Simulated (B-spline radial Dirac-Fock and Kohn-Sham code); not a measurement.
Binding energies of Bk²⁺ at several levels of theory

System: Bk²⁺, [Rn] 5f9.

The density-functional columns are spherical, spin-unpolarised Dirac-Kohn-Sham results without Breit or QED terms: −ε is minus the orbital energy of the initial state and ΔSCF the difference of two total energies. The reference in the last column comes from ΔSCF Dirac-Fock with Breit, self-energy and vacuum polarisation, finite nucleus, configuration average. All numbers are from a radial atomic solver, in eV; a selection of levels is shown. For the 1s level of heavy atoms much of the gap between ΔSCF and the reference is the Breit and QED part, -888.3 eV here; for other levels the error of the functional can be larger.

```
level    LDA −ε  LDA ΔSCF    PBE −ε  PBE ΔSCF  Dirac-Fock
   1s  131618.3  132459.6  131712.8  132557.8    131568.5
   2s   25102.0   25264.2   25118.0   25279.8     25285.4
2p1/2   24290.1   24505.4   24298.4   24513.5     24389.5
2p3/2   19299.2   19459.5   19302.3   19462.3     19453.4
   3s    6452.4    6500.4    6456.6    6504.5      6572.8
3p1/2    6073.3    6126.0    6075.2    6127.7      6166.4
3p3/2    4907.6    4951.3    4908.1    4951.7      5003.9
3d3/2    4303.2    4356.7    4303.0    4356.4      4374.0
3d5/2    4073.9    4124.6    4073.6    4124.2      4148.3
   4s    1702.4    1722.9    1704.4    1724.8      1773.9
4p1/2    1527.2    1547.9    1528.1    1548.8      1587.1
4p3/2    1214.9    1233.3    1215.8    1234.0      1273.3
4d3/2     935.4     954.0     935.5     954.1       978.4
4d5/2     879.1     897.1     879.2     897.1       921.8
4f5/2     510.5     529.6     510.0     529.1       531.6
4f7/2     495.2     513.9     494.7     513.4       516.7
   5s     396.9     407.1     396.6     406.8       423.9
5p1/2     325.7     335.7     325.2     335.1       346.8
5p3/2     246.7     255.8     246.7     255.8       269.3
5d3/2     141.9     150.5     141.8     150.4       154.1
5d5/2     130.2     138.6     130.1     138.5       142.5
   5f     17.70     24.60     17.43     24.33       20.97
   6s     68.42     75.12     68.06     74.75       76.79
6p1/2     47.53     53.87     47.15     53.47       52.18
6p3/2     35.25     41.03     34.97     40.73       39.39
```

**Question.** Order the estimates of the K (1s) level by their distance from the Dirac-Fock value, nearest first.
A. LDA ΔSCF
B. PBE −ε
C. PBE ΔSCF
D. LDA −ε

**Answer.** D (49.8 eV), B (144.3 eV), A (891.1 eV), C (989.2 eV).

An eigenvalue near the reference for a deep level is a cancellation of errors: it lacks relaxation, carries self-interaction and omits Breit and QED terms.

Values without a named source are computed, but for edge energies of neutral atoms, which are taken from tables.
